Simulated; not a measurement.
Species: the livermorium ion Lv31+. Configuration: [Xe] 4f14 5d(3/2: 4, 5/2: 5) 5f(5/2: 6, 7/2: 0) 6s2 (not the ground configuration).

Method: Dirac Kohn-Sham, BLYP, spin-unpolarised, spherical densities, finite nucleus; Fermi nuclear charge, rms radius 6.12 fm (estimated from 0.836 A^(1/3) + 0.57 fm); computed with a radial shooting solver on a logarithmic mesh with Libxc functionals.

Energy parts (eV):
| part | energy |
|---|---|
| total | -1410290.28 |
| kinetic | 2108884.96 |
| electron-nucleus | -3917794.31 |
| Hartree | 418242.91 |
| exchange-correlation | -19623.83 |

Orbitals (lengths in bohr, moments of r in powers of bohr):
orbital,occ.,eigenvalue (eV),<r^4>,small-component weight
1s1/2,2,-211879.1,4.949e-08,2.26e-01
2s1/2,2,-44535.71,5.758e-06,5.63e-02
2p1/2,2,-43610.91,2.894e-06,5.74e-02
2p3/2,4,-30288.85,9.975e-06,4.19e-02
3s1/2,2,-12677.93,0.0002097,1.98e-02
3p1/2,2,-12186.61,0.0001657,2.00e-02
3p3/2,4,-8941.865,0.0004022,1.54e-02
3d3/2,4,-8134.964,0.0002396,1.53e-02
3d5/2,6,-7607.519,0.0002973,1.44e-02
4s1/2,2,-4294.632,0.003884,7.85e-03
4p1/2,2,-4045.168,0.003673,7.81e-03
4p3/2,4,-3102.795,0.007767,6.05e-03
4d3/2,4,-2707.323,0.007203,5.82e-03
4d5/2,6,-2560.827,0.008549,5.47e-03
4f5/2,6,-2045.471,0.006652,5.12e-03
4f7/2,8,-2001.496,0.007195,4.98e-03
5s1/2,2,-1748.706,0.05091,3.16e-03
5p1/2,2,-1632.204,0.05359,3.07e-03
5p3/2,4,-1337.675,0.1033,2.41e-03
5d3/2,4,-1162.049,0.1202,2.21e-03
5d5/2,5,-1118.278,0.1386,2.09e-03
5f5/2,6,-902.6931,0.1769,1.78e-03
6s1/2,2,-901.9309,0.4811,1.39e-03
5f7/2,0,-891.0317,0.1874,1.74e-03

The highest occupied level is 6s1/2 at -901.93 eV. The electron density at the nucleus is 5.055e+07 e/bohr^3.

Time and hardware: the calculation behind this took 0.15 s (wall time) on one thread (processor not recorded).
